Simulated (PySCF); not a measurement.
**Ionisation energy of Am⁸⁹⁺ by level of theory**

Am⁸⁹⁺ [He] 2s2 2p2 [2p1/2^2, M_J = 0] → Am⁹⁰⁺ [He] 2s2 2p1 [2p1/2^1, M_J = 1/2], as a difference of total energies. All numbers are calculated (PySCF 2.14, the two-component X2C-1e Hamiltonian, in an even-tempered Gaussian basis (16 s from 92 bohr⁻², ratio 2.4; 14 p from 120 bohr⁻², ratio 2.4; 5 d from 380 bohr⁻², ratio 2.6; 4 f from 570 bohr⁻², ratio 2.6)). Correlated levels: nothing frozen; the 26 highest virtual spinors dropped. "Screened" scales the spin-orbit matrix elements by Boettger's factors to mimic the two-electron term; Breit and QED terms are absent.

| method | ionisation energy (eV) |
| --- | --- |
| GHF (spin-free) | 30276.6 |
| GMP2 (spin-free) | 30277.2 |
| GHF (screened spin-orbit) | 33746.7 |
| GMP2 (screened spin-orbit) | 33748.8 |

Problem. How much does correlation contribute at GMP2 (screened spin-orbit)?

Solution. 33748.8 − (33746.7) = 2.1 eV, measured against GHF (screened spin-orbit).

For this ion Breit and QED terms and the two-electron picture change, all absent here, outweigh the correlation shift from GHF to GMP2.

The spin-free rows relax to the high-spin LS determinant and lack the spin-orbit shift.

The labels give the starting determinants; with spin-orbit coupling the two ends relaxed to ⟨J²⟩ = 0.00, ⟨L²⟩ = 1.33, ⟨S²⟩ = 1.33 and ⟨J²⟩ = 0.75, ⟨L²⟩ = 2.00, ⟨S²⟩ = 0.75.

For comparison: 33700 ± 300 eV (theoretical estimate listed by NIST; NIST Atomic Spectra Database, ionization energies).
